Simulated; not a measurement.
Es XI, configuration [Hg] 5f7 6p2. Calculated with a radial shooting solver on a logarithmic mesh with Libxc functionals: scalar-relativistic Kohn-Sham, exchange-only LDA, spin-polarised, spherical densities, point nucleus; open shells are filled with parallel spins first (spin-orbit coupling, left out, can overturn this in heavy ions).

Radial electron density D(r) = 4 pi r^2 rho(r):

```
   r/bohr * D(r) (the largest magnitude, 199, reaches the edge; | marks zero)
 0.000509 |   *
0.0006788 |     *
0.0009054 |       *
 0.001198 |          *
 0.001598 |               *
 0.002131 |                    *
 0.002842 |                          *
 0.003791 |                                *
 0.005016 |                                     *
  0.00669 |                                       *
 0.008923 |                                       *
   0.0119 |                                    *
  0.01587 |                                  *
  0.02117 |                                      *
  0.02801 |                                                *
  0.03736 |                                                      *
  0.04983 |                                                 *
  0.06646 |                                           *
  0.08864 |                                                 *
   0.1173 |                                                    *
   0.1564 |                                      *
   0.2086 |                                   *
   0.2783 |                                      *
   0.3712 |                       *
   0.4911 |             *
    0.655 |            *
   0.8736 |       *
    1.165 |   *
    1.554 |*
    2.056 *
    2.743 *
    3.658 *
```

D(r) has 4 maxima, at r = 0.00731, 0.0380, 0.107, 0.259 bohr, and minima at 0.0153, 0.0670, 0.187 bohr, inside which lie 1.81, 10.72, 30.18 electrons.

Timing: the calculation behind this took 0.36 s on one thread (processor not recorded).
